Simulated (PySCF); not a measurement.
CH2N, charge -1, singlet, at a GFN2-xTB geometry (a state made from the parent by changing its charge) (in this run its highest filled SCF level lies above zero, so its values depend strongly on the basis, on diffuse functions most of all); PBE/3-21G, optimisation and frequencies (PySCF).

Here is a job for PySCF.
```python
from pyscf import gto, scf, dft
from pyscf.geomopt import geometric_solver
from pyscf.hessian import thermo

mol = gto.Mole()
mol.atom = '''
    C    -0.45489364    0.08726094    0.01112779
    N     0.72552550   -0.13917548   -0.01774810
    H    -1.35210360   -0.70472398    0.06816677
    H    -0.99721310    1.15538666   -0.01069682
'''
mol.basis = '3-21g'
mol.charge = -1
mol.verbose = 3
mol.build()

def method(m):
    mf = dft.RKS(m)
    mf.xc = 'pbe'
    return mf

conv, mol_eq = geometric_solver.kernel(method(mol), maxsteps=100, convergence_set='GAU_TIGHT')
print('optimisation converged:', conv)
print(mol_eq.tostring(format='xyz'))
mf = method(mol_eq)
mf.kernel()
hess = mf.Hessian().kernel()
freq = thermo.harmonic_analysis(mf.mol, hess)
thermo.dump_normal_mode(mf.mol, freq)
th = thermo.thermo(mf, freq['freq_au'], 298.15, 101325)
thermo.dump_thermo(mf.mol, th)
```

Problem. Write the output that PySCF gives for this input, abridged.

Solution. 
```
Custom engine selected.
Bonds will be generated from interatomic distances less than 1.20 times sum of covalent radii
12 internal coordinates being used (instead of 12 Cartesians)
Internal coordinate system (atoms numbered from 1):
Distance 1-2
Distance 1-3
Distance 1-4
Angle 2-1-4
Angle 3-1-4
Out-of-Plane 1-2-3-4
Translation-X 1-4
Translation-Y 1-4
Translation-Z 1-4
Rotation-A 1-4
Rotation-B 1-4
Rotation-C 1-4
<class 'geometric.internal.Distance'> : 3
<class 'geometric.internal.Angle'> : 2
<class 'geometric.internal.OutOfPlane'> : 1
<class 'geometric.internal.TranslationX'> : 1
<class 'geometric.internal.TranslationY'> : 1
<class 'geometric.internal.TranslationZ'> : 1
<class 'geometric.internal.RotationA'> : 1
<class 'geometric.internal.RotationB'> : 1
<class 'geometric.internal.RotationC'> : 1
> ===== Optimization Info: ====
> Job type: Energy minimization
> Maximum number of optimization cycles: 100
> Initial / maximum trust radius (Angstrom): 0.100 / 0.300
> Convergence Criteria:
> Will converge when all 5 criteria are reached:
>  |Delta-E| < 1.00e-06
>  RMS-Grad  < 1.00e-05
>  Max-Grad  < 1.50e-05
>  RMS-Disp  < 4.00e-05
>  Max-Disp  < 6.00e-05
> === End Optimization Info ===

Geometry optimization cycle 1
Cartesian coordinates (Angstrom)
 Atom        New coordinates             dX        dY        dZ
   C  -0.454894   0.087261   0.011128    0.000000  0.000000  0.000000
   N   0.725525  -0.139175  -0.017748   -0.000000  0.000000  0.000000
   H  -1.352104  -0.704724   0.068167    0.000000  0.000000  0.000000
   H  -0.997213   1.155387  -0.010697    0.000000  0.000000  0.000000

WARN: Mole.unit (angstrom) is changed to Bohr

converged SCF energy = -93.3095306904268
--------------- RKS_Scanner gradients ---------------
         x                y                z
0 C     0.0730946143    -0.0140323925    -0.0017859154
1 N    -0.0827242649     0.0158777158     0.0020259725
2 H     0.0047130559    -0.0014484646    -0.0000965865
3 H     0.0049130377    -0.0003987183    -0.0001394822
----------------------------------------------
cycle 1: E = -93.3095306904  dE = -93.3095  norm(grad) = 0.112655
Step    0 : Gradient = 5.633e-02/8.426e-02 (rms/max) Energy = -93.3095306904
[...]
Geometry optimization cycle 2
Cartesian coordinates (Angstrom)
 Atom        New coordinates             dX        dY        dZ
   C  -0.451867   0.076536   0.011374    0.003027 -0.010725  0.000246
   N   0.774941  -0.134982  -0.019543    0.049415  0.004193 -0.001795
   H  -1.384773  -0.681834   0.068363   -0.032669  0.022890  0.000197
   H  -1.016835   1.139107  -0.009513   -0.019622 -0.016280  0.001183
converged SCF energy = -93.3131640796024
--------------- RKS_Scanner gradients ---------------
         x                y                z
0 C     0.0162575163    -0.0094411343    -0.0001722253
1 N    -0.0095724759     0.0059401877     0.0000895976
2 H    -0.0051921885     0.0025288464     0.0000724483
3 H    -0.0014944995     0.0009729930     0.0000126241
----------------------------------------------
cycle 2: E = -93.3131640796  dE = -0.00363339  norm(grad) = 0.0227363
Step    1 : Displace = 3.475e-02/4.962e-02 (rms/max) Trust = 1.000e-01 (=) Grad = 1.137e-02/1.880e-02 (rms/max) E (change) = -93.3131640796 (-3.633e-03) Quality = 0.973
[...]
Geometry optimization cycle 3
Cartesian coordinates (Angstrom)
 Atom        New coordinates             dX        dY        dZ
   C  -0.464837   0.110690   0.010542   -0.012971  0.034154 -0.000832
   N   0.761905  -0.177335  -0.017710   -0.013036 -0.042353  0.001834
   H  -1.343346  -0.704148   0.067861    0.041427 -0.022314 -0.000502
   H  -1.032151   1.169599  -0.010156   -0.015316  0.030492 -0.000642
converged SCF energy = -93.3126933261838
--------------- RKS_Scanner gradients ---------------
         x                y                z
0 C    -0.0043206510     0.0149716247    -0.0003922849
1 N     0.0047216914    -0.0105717942     0.0002292660
2 H     0.0034218347    -0.0073392313     0.0001535908
3 H    -0.0038180069     0.0029332506     0.0000105072
----------------------------------------------
cycle 3: E = -93.3126933262  dE = 0.000470753  norm(grad) = 0.0215838
Step    2 : Displace = 4.086e-02/4.788e-02 (rms/max) Trust = 1.414e-01 (+) Grad = 1.079e-02/1.559e-02 (rms/max) E (change) = -93.3126933262 (+4.708e-04) Quality = -0.557
[...]
Geometry optimization cycle 4
Cartesian coordinates (Angstrom)
 Atom        New coordinates             dX        dY        dZ
   C  -0.461899   0.094020   0.011032    0.002939 -0.016670  0.000490
   N   0.768093  -0.155302  -0.018695    0.006188  0.022033 -0.000986
   H  -1.362705  -0.692615   0.068059   -0.019359  0.011533  0.000198
   H  -1.021949   1.152735  -0.009861    0.010202 -0.016864  0.000294
converged SCF energy = -93.3135129656626
--------------- RKS_Scanner gradients ---------------
         x                y                z
0 C     0.0011448278     0.0032523497    -0.0001491741
1 N     0.0006710792    -0.0024930246     0.0000678303
2 H    -0.0000841095    -0.0020911638     0.0000766607
3 H    -0.0017311029     0.0013275434     0.0000054600
----------------------------------------------
cycle 4: E = -93.3135129657  dE = -0.000819639  norm(grad) = 0.00526553
Step    3 : Displace = 2.066e-02/2.294e-02 (rms/max) Trust = 2.043e-02 (-) Grad = 2.633e-03/3.451e-03 (rms/max) E (change) = -93.3135129657 (-8.196e-04) Quality = 1.011
[...]
Geometry optimization cycle 5
Cartesian coordinates (Angstrom)
 Atom        New coordinates             dX        dY        dZ
   C  -0.463152   0.088998   0.011229   -0.001254 -0.005022  0.000198
   N   0.768452  -0.147780  -0.018987    0.000359  0.007521 -0.000292
   H  -1.367181  -0.688945   0.068078   -0.004476  0.003670  0.000019
   H  -1.016564   1.146738  -0.009820    0.005386 -0.005998  0.000041
converged SCF energy = -93.3135733474235
--------------- RKS_Scanner gradients ---------------
         x                y                z
0 C     0.0010964463    -0.0001589932    -0.0000305442
[...]
Step    4 : Displace = 6.747e-03/8.104e-03 (rms/max) Trust = 2.889e-02 (+) Grad = 6.718e-04/1.108e-03 (rms/max) E (change) = -93.3135733474 (-6.038e-05) Quality = 1.050
converged SCF energy = -93.3135747567612
Step    5 : Displace = 6.034e-04/7.854e-04 (rms/max) Trust = 4.086e-02 (+) Grad = 2.117e-04/3.539e-04 (rms/max) E (change) = -93.3135747568 (-1.409e-06) Quality = 1.282
[...]
 Atom        New coordinates             dX        dY        dZ
   C  -0.464082   0.089161   0.011200   -0.000281  0.000145 -0.000056
   N   0.768092  -0.147768  -0.019027   -0.000143 -0.000152 -0.000006
   H  -1.366630  -0.688205   0.068064    0.000221  0.000225  0.000012
   H  -1.015819   1.146131  -0.009836    0.000204 -0.000043 -0.000004
converged SCF energy = -93.313574898902
--------------- RKS_Scanner gradients ---------------
         x                y                z
0 C    -0.0000028244    -0.0000011038    -0.0000112620
1 N     0.0000040413     0.0000040754     0.0000048011
2 H    -0.0000021396    -0.0000012420     0.0000031331
3 H     0.0000008953    -0.0000046641     0.0000042091
----------------------------------------------
cycle 7: E = -93.3135748989  dE = -1.42141e-07  norm(grad) = 1.57553e-05
Step    6 : Displace = 2.436e-04/3.127e-04 (rms/max) Trust = 5.779e-02 (+) Grad = 7.878e-06/1.166e-05 (rms/max) E (change) = -93.3135748989 (-1.421e-07) Quality = 1.003
[...]
Geometry optimization cycle 8
Cartesian coordinates (Angstrom)
 Atom        New coordinates             dX        dY        dZ
   C  -0.464083   0.089199   0.011292   -0.000001  0.000038  0.000093
   N   0.768067  -0.147840  -0.019086   -0.000025 -0.000072 -0.000059
   H  -1.366668  -0.688117   0.068039   -0.000039  0.000088 -0.000025
   H  -1.015754   1.146204  -0.009883    0.000066  0.000073 -0.000046
converged SCF energy = -93.3135749000586
--------------- RKS_Scanner gradients ---------------
         x                y                z
0 C    -0.0000039586     0.0000037025     0.0000223565
1 N     0.0000033311     0.0000001183    -0.0000075725
2 H     0.0000011598    -0.0000025262    -0.0000075333
3 H    -0.0000005479    -0.0000042473    -0.0000063668
----------------------------------------------
cycle 8: E = -93.3135749001  dE = -1.15655e-09  norm(grad) = 2.68514e-05
Step    7 : Displace = 6.076e-05/1.031e-04 (rms/max) Trust = 8.172e-02 (+) Grad = 1.343e-05/2.300e-05 (rms/max) E (change) = -93.3135749001 (-1.157e-09) Quality = 0.522
[...]
Geometry optimization cycle 9
Cartesian coordinates (Angstrom)
 Atom        New coordinates             dX        dY        dZ
   C  -0.464084   0.089222   0.011228   -0.000001  0.000023 -0.000064
   N   0.768051  -0.147893  -0.019083   -0.000016 -0.000054  0.000003
   H  -1.366710  -0.688040   0.068062   -0.000042  0.000077  0.000023
   H  -1.015694   1.146267  -0.009878    0.000059  0.000064  0.000005
converged SCF energy = -93.3135749010861
--------------- RKS_Scanner gradients ---------------
         x                y                z
0 C    -0.0000091231     0.0000076863     0.0000044177
1 N     0.0000039035    -0.0000010430    -0.0000008828
2 H     0.0000037044    -0.0000044051    -0.0000018994
3 H     0.0000014972    -0.0000051989    -0.0000007485
----------------------------------------------
cycle 9: E = -93.3135749011  dE = -1.0275e-09  norm(grad) = 1.56683e-05
Step    8 : Displace = 3.227e-05/5.520e-05 (rms/max) Trust = 8.172e-02 (=) Grad = 7.834e-06/1.272e-05 (rms/max) E (change) = -93.3135749011 (-1.028e-09) Quality = 0.500
[...]
Converged! =D

optimisation converged: True
4
XYZ from PySCF
C          -0.46408382        0.08922176        0.01122845
N           0.76805091       -0.14789336       -0.01908295
H          -1.36671016       -0.68803982        0.06806191
H          -1.01569447        1.14626746       -0.00987809
converged SCF energy = -93.3135749019842
Mode                                 0                   1                   2
Irrep
Freq [cm^-1]                      996.2137           1149.0880           1514.5741
Reduced mass [au]                   1.4302              1.4100              1.3579
Force const [Dyne/A]                0.8363              1.0969              1.8352
Char temp [K]                    1433.3297           1653.2818           2179.1349
Normal mode                   x     y     z       x     y     z       x     y     z
       0   C                -0.00 -0.01 -0.15    0.03  0.13 -0.01   -0.06  0.01  0.00
       1   N                 0.00  0.00  0.05   -0.01 -0.08  0.00    0.13 -0.02 -0.00
       2   H                 0.02  0.02  0.58    0.46 -0.36 -0.00   -0.45  0.39  0.00
       3   H                 0.02  0.02  0.58   -0.56 -0.16  0.02   -0.56 -0.20  0.03
Mode                                 3                   4                   5
Irrep
Freq [cm^-1]                     1709.5247           1760.8797           2194.6506
Reduced mass [au]                   3.5149              1.1050              1.0255
Force const [Dyne/A]                6.0522              2.0187              2.9101
Char temp [K]                    2459.6255           2533.5139           3157.6136
Normal mode                   x     y     z       x     y     z       x     y     z
       0   C                 0.20 -0.04 -0.00    0.02  0.09 -0.00    0.03 -0.01 -0.00
       1   N                -0.13  0.03  0.00    0.00 -0.00  0.00    0.02 -0.00 -0.00
       2   H                -0.24  0.23 -0.00   -0.50 -0.44  0.03   -0.45 -0.53  0.03
       3   H                -0.31 -0.13  0.01    0.31 -0.60  0.01   -0.22  0.66 -0.02
temperature 298.1500 [K]
pressure 101325.00 [Pa]
Rotational constants [GHz] 286.99049 36.25472 32.18844
Symmetry number 1
Zero-point energy (ZPE) 0.02124 [Eh]   55775.473 [J/mol]
                           tot       elec      trans        rot        vib
Entropy [J/mol/K]       224.290      0.000    150.319     73.275      0.696
Cv [J/mol/K]             28.137      0.000     12.472     12.472      3.194
Cp [J/mol/K]             36.452      0.000     20.786     12.472      3.194
Internal energy [J/mol]                      3718.434   3718.434  55949.980
Internal energy [Eh]   -93.28943  -93.31357
Enthalpy [J/mol]                             6197.391   3718.434  55949.980
Enthalpy [Eh]          -93.28849
Gibbs free energy [J/mol]                  -38620.272 -18128.643  55742.560
Gibbs free energy [Eh] -93.31396
```
